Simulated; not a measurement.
Reactions of C3H6BN, SMILES `BNC=C=C`.

Calculated with an electronic-structure code (gas phase, PBE0-D4/def2-TZVP geometries, no zero-point term in ΔE). CCSD(T)/CBS is the MP2 limit (def2-TZVPP, def2-QZVPP) plus CCSD(T) − MP2 in def2-TZVPP, frozen cores. This one scheme is used for every species. DFT in def2-TZVPP. For Br outer-core shells are correlated without core-valence functions, which leaves a few kJ/mol of doubt a bond. Scalar relativity is left out up to krypton. Each species was taken in one conformer, which may not be the lowest.

```
                                                  reaction  B2PLYP (kcal/mol)  PBE0-D4 (kcal/mol)  PBE-D4 (kcal/mol)  HF/CBS(def2) (kcal/mol)
                 `BNC=C=C` + `CSC=N` → `BN=CSC` + `C=C=CN`                7.8                 6.6                5.1                     11.0
`BNC=C=C` + `[NH2][AlH][OH]` → `B[O][AlH][NH2]` + `C=C=CN`                2.2                 3.0                3.7                     -1.8
                   `BNC=C=C` + `OCCO` → `BOCCO` + `C=C=CN`                2.9                 4.1                4.2                      0.6
      `BNC=C=C` + `O[SiH](F)F` → `B[Si](O)(F)F` + `C=C=CN`               45.0                42.9               43.0                     43.1
           `BNC=C=C` + `CC(Cl)Br` → `BCC(Cl)Br` + `C=C=CN`               37.7                36.4               36.9                     36.2
               `BNC=C=C` + `CC(N)F` → `BNC(C)F` + `C=C=CN`                3.7                 3.5                3.7                      3.3
                     `BNC=C=C` + `C=N` → `C=C=CN=C` + `BN`               -3.6                -3.5               -3.9                     -2.7
```

Question: Give the CCSD(T)/CBS values in the same order. (Best estimate.)

Answer: The calculation gave: 9.2, 3.1, 3.3, 44.0, 36.7, 3.6, -3.0 kcal/mol.

Largest T1 diagnostic: 0.015, for `BN=CSC`.

Wall times of runs on species here (5 to 12 atoms): PBE-D4/def2-TZVPP single point (17 runs), 0.7 to 3.7 s each on 2 to 4 threads; CCSD(T)/def2-QZVPP single point (4 runs), 4.5 to 21 s each on 2 threads, plus one NVIDIA H100 GPU for 2 of the runs; PBE0-D4/def2-TZVP relaxation (17 runs), 3.3 to 48 s each on 2 to 4 threads; PBE0-D4/def2-TZVP vibrational analysis (13 runs), 9 s to 3.3 min each on 2 to 4 threads. They ran on various AMD EPYC and Arm Neoverse processors (where recorded). Some hosts and some GPUs were shared, so the times are rough. The program was a development build.
